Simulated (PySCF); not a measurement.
Compound: C3H12OSi2.
Numbering: `[CH3:1][CH2:2][Si@H:3]([SiH3:4])[O:5][CH3:6]` (hydrogens: H7, H8, H9 on C1; H10, H11 on C2; H12 on Si3; H13, H14, H15 on Si4; H16, H17, H18 on C6)

Cartesian coordinates in Å at the GFN2-xTB level; atoms count from 1:
```
atom  x, y, z in Å
C1    -0.899   -2.127   -0.401
C2    -1.288   -0.654   -0.487
Si3   -0.171    0.541    0.516
Si4   -0.671    2.748    0.120
O5     1.391    0.509    0.053
C6     2.389   -0.453    0.215
H7    -0.870   -2.461    0.635
H8    -1.611   -2.752   -0.939
H9     0.083   -2.290   -0.842
H10   -2.318   -0.543   -0.143
H11   -1.289   -0.357   -1.539
H12   -0.274    0.064    1.913
H13   -0.737    3.124   -1.297
H14    0.255    3.700    0.742
H15   -1.994    3.060    0.672
H16    2.840   -0.358    1.206
H17    3.155   -0.280   -0.543
H18    2.000   -1.466    0.106
```

Method: PySCF, TDDFT wB97X-D/def2-SVPD, vertical, gas phase, core orbitals frozen in the response.

Transition dipole moments from the ground state, in atomic units and in the frame of the coordinates above (overall signs are arbitrary), for the states with f of 0.002 or more among the lowest 7:

| state | E (hartree) | μx | μy | μz |
| --- | --- | --- | --- | --- |
| S1 | 0.2451 | 0.093 | 0.320 | -0.110 |
| S2 | 0.2609 | 0.321 | 0.043 | 0.404 |
| S3 | 0.2642 | -0.226 | -0.494 | 0.027 |
| S4 | 0.2816 | 0.250 | 0.149 | -0.114 |
| S5 | 0.2851 | -0.163 | -0.119 | 0.008 |
| S6 | 0.2974 | 0.107 | -0.873 | -0.076 |
| S7 | 0.3018 | 0.036 | 0.232 | -0.182 |

**Question.** Work out the oscillator strengths.

**Answer.** f = (2/3) ΔE |μ|² with ΔE in hartree (27.2114 eV).

```
state  |μ|² (au)  |μ| (D)      f
   S1      0.123     0.89  0.020
   S2      0.268     1.32  0.047
   S3      0.296     1.38  0.052
   S4      0.097     0.79  0.018
   S5      0.041     0.51  0.008
   S6      0.780     2.24  0.155
   S7      0.088     0.76  0.018
```

**Question.** What angle do the transition dipoles of S2 and S4 make?

**Answer.** |cos θ| = |μa·μb| / (|μa| |μb|) = 0.25, so θ ≈ 75° (taken between 0 and 90°, since the signs are arbitrary).

**Question.** How is the summed strength of these states shared among x, y and z?

**Answer.** (2/3) Σ ΔE μα² gives 0.048 for x, 0.229 for y and 0.041 for z, 0.317 in all.

**Question.** What peak molar absorption coefficient would the strongest computed level give as a lone Gaussian band 0.3 eV wide at half height?

**Answer.** ε(max) = 2.175×10⁸ f / FWHM, with the width in cm⁻¹. S6: 2.175×10⁸ × 0.1546 / 2420 ≈ 14000 L mol⁻¹ cm⁻¹.

One conformer stands for the species.

Without π bonds the low states may be Rydberg-like; a valence basis with one diffuse set may place them up to an eV too high.

Timing: the TDDFT wB97X-D/def2-SVPD run behind this (18 atoms in its input) took 88 s on one thread (processor not recorded).
